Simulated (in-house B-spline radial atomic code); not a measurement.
Orbital energies and mean radii along the 77-electron series, configuration [Xe] 4f14 5d9. The effective charge is n√(-2ε), a non-relativistic measure. Computed with a B-spline radial code for spherical atoms: non-relativistic Hartree-Fock, average of the configuration, point nuclei.

For ions that NIST doesn't list, the configuration is carried over from the isoelectronic series.

This level leaves out relativity, spin-orbit splitting included, which matters for heavy ions.

```json
{"ion": "Ds33+", "Z": "110", "energy of 4p (Eh)": "-103.71", "mean radius of 4p (bohr)": "0.28403", "energy of 4s (Eh)": "-110.48", "mean radius of 4s (bohr)": "0.28712", "effective charge of 4p": "57.607"}
{"ion": "Rg34+", "Z": "111", "energy of 4p (Eh)": "-107.43", "mean radius of 4p (bohr)": "0.2806", "energy of 4s (Eh)": "-114.31", "mean radius of 4s (bohr)": "0.28377", "effective charge of 4p": "58.633"}
{"ion": "Cn35+", "Z": "112", "energy of 4p (Eh)": "-111.22", "mean radius of 4p (bohr)": "0.27726", "energy of 4s (Eh)": "-118.2", "mean radius of 4s (bohr)": "0.2805", "effective charge of 4p": "59.657"}
{"ion": "Fl37+", "Z": "114", "energy of 4p (Eh)": "-118.99", "mean radius of 4p (bohr)": "0.2708", "energy of 4s (Eh)": "-126.17", "mean radius of 4s (bohr)": "0.27418", "effective charge of 4p": "61.706"}
{"ion": "Mc38+", "Z": "115", "energy of 4p (Eh)": "-122.97", "mean radius of 4p (bohr)": "0.26768", "energy of 4s (Eh)": "-130.25", "mean radius of 4s (bohr)": "0.27112", "effective charge of 4p": "62.729"}
{"ion": "Lv39+", "Z": "116", "energy of 4p (Eh)": "-127.01", "mean radius of 4p (bohr)": "0.26463", "energy of 4s (Eh)": "-134.39", "mean radius of 4s (bohr)": "0.26813", "effective charge of 4p": "63.753"}
{"ion": "Ts40+", "Z": "117", "energy of 4p (Eh)": "-131.12", "mean radius of 4p (bohr)": "0.26164", "energy of 4s (Eh)": "-138.6", "mean radius of 4s (bohr)": "0.2652", "effective charge of 4p": "64.775"}
{"ion": "Og41+", "Z": "118", "energy of 4p (Eh)": "-135.29", "mean radius of 4p (bohr)": "0.25873", "energy of 4s (Eh)": "-142.88", "mean radius of 4s (bohr)": "0.26233", "effective charge of 4p": "65.798"}
```

Question: How does the screening of 4p change?

Answer: Z less the effective charge goes from 52.39 at Z = 110 to 52.20 at Z = 118.

Cost: 8 timed runs behind this needed 0.07 to 0.12 s of wall time each (median 0.1 s), on one thread (processor not recorded).
